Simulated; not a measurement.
Gas-phase reaction R1 → P1, each structure at its B3LYP-D3(BJ)/def2-TZVP stationary point, reached from a drawn start; harmonic modes at that level show minima.
R1, BH7O2Si (SMILES BO[SiH3].O) (charge 0, multiplicity 1):
```csv
atom,x (Å),y (Å),z (Å)
Si,-1.6362,0.4458,0.2766
O,-0.2919,0.5204,-0.6614
B,1.0472,0.6003,-0.2588
H,-1.5869,-0.7630,1.1467
H,-2.8117,0.3386,-0.6134
H,-1.7690,1.6369,1.1467
H,1.8316,0.9446,-1.0937
H,1.2798,0.8256,0.9002
O,1.5792,-1.2436,-0.2236
H,1.2983,-1.6092,-1.0734
H,1.0597,-1.6966,0.4539
```
P1, BH7O2Si (SMILES BO.O[SiH3]) (charge 0, multiplicity 1):
```xyz
11

Si    -1.57781     1.48095    -0.75777
O     -0.24434     0.51400    -0.50919
H     -2.23232     1.14782    -2.04351
H     -1.19124     2.91023    -0.77253
H     -2.47540     1.19407     0.37526
H      0.47828     0.54387    -1.14257
O      0.59186    -1.36416     1.40332
B      1.79959    -1.78336     0.99400
H      0.19595    -0.70059     0.80996
H      2.28878    -1.34415    -0.01397
H      2.36676    -2.59887     1.65689
```

P less R. No zero-point or thermal terms. One arrangement of each flexible species, with no search for the lowest. No counterpoise correction.

Cores are frozen in the correlated methods.

The values were computed with an electronic-structure code (Gaussian basis) for Hartree–Fock, density functionals and correlated methods. Each number belongs to the level named beside it.

Total energies in hartree:

```
structure  PBE/def2-TZVPPD  B3LYP/def2-TZVPPD  CCSD(T)/aug-cc-pV(T+d)Z
---------  ---------------  -----------------  -----------------------
R1             -468.781647        -469.189657              -468.397966
P1             -468.786757        -469.197926              -468.401707
```

**Question.** Work out the reaction energy at each level in meV (1 hartree = 27211.38625 meV), and say how far PBE/def2-TZVPPD lies from CCSD(T)/aug-cc-pV(T+d)Z.

**Answer.** 
- PBE/def2-TZVPPD: (-468.786757) − (-468.781647) = -0.005110 hartree = -139.1 meV
- B3LYP/def2-TZVPPD: (-469.197926) − (-469.189657) = -0.008269 hartree = -225.0 meV
- CCSD(T)/aug-cc-pV(T+d)Z: (-468.401707) − (-468.397966) = -0.003741 hartree = -101.8 meV
PBE/def2-TZVPPD less CCSD(T)/aug-cc-pV(T+d)Z: -37.3 meV. CCSD(T)/aug-cc-pV(T+d)Z is the level counted from, the highest shown, and no exact or measured value.

The program is a code for electronic structure.
